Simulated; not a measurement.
Reactions of `C[Si](C)(C)[Ga]([Cl])[Cl]`.

Program: an electronic-structure code. Geometries: PBE0-D4/def2-TZVP. ΔE: electronic, gas phase. CCSD(T)/CBS is the MP2 limit (def2-TZVPP, def2-QZVPP) plus CCSD(T) − MP2 in def2-TZVPP, frozen cores. This one scheme is used for every species. DFT in def2-TZVPP. For Ga outer-core shells are correlated without core-valence functions, which leaves a few kJ/mol of doubt a bond. Scalar relativity is left out up to krypton. One conformer a species, not always the lowest.

| reaction | B97M-V (kJ/mol) | MP2/CBS(def2) (kJ/mol) |
| --- | --- | --- |
| `C[Si](C)(C)[Ga]([Cl])[Cl]` + H₂O → `C[Si](C)(C)O` + `[Cl][GaH][Cl]` | -80 | -63 |
| `C[Si](C)(C)[Ga]([Cl])[Cl]` + `C=CF` → `C=[CH][Ga]([Cl])[Cl]` + `C[Si](C)(C)F` | -189 | -211 |
| `C[Si](C)(C)[Ga]([Cl])[Cl]` + H₂O → `[OH][Ga]([Cl])[Cl]` + `C[SiH](C)C` | -19 | -13 |
| `C[Si](C)(C)[Ga]([Cl])[Cl]` + BH₃ → `[Cl][GaH][Cl]` + `B[Si](C)(C)C` | 49 | 69 |
| `C[Si](C)(C)[Ga]([Cl])[Cl]` + H–F → `[F][Ga]([Cl])[Cl]` + `C[SiH](C)C` | -45 | -25 |
| `C[Si](C)(C)[Ga]([Cl])[Cl]` + CH₃SH → `C[S][Ga]([Cl])[Cl]` + `C[SiH](C)C` | -54 | -57 |

(1) Give the CCSD(T)/CBS values in the same order. (Best estimate.)

Largest T1 diagnostic: 0.012, for `[OH][Ga]([Cl])[Cl]`.

Results:

(1) The program gave: -64, -201, -12, 62, -27, -52 kJ/mol.

Wall-clock times of runs on species here: PBE0-D4/def2-TZVP vibrational analysis (15 runs), 0.8 s to 4.7 min each. They ran on 2 to 4 threads of various AMD EPYC, Arm Neoverse and Intel Xeon processors (where recorded), plus one NVIDIA H100 GPU for 2 of the runs. Some shared hosts and GPUs; development build.
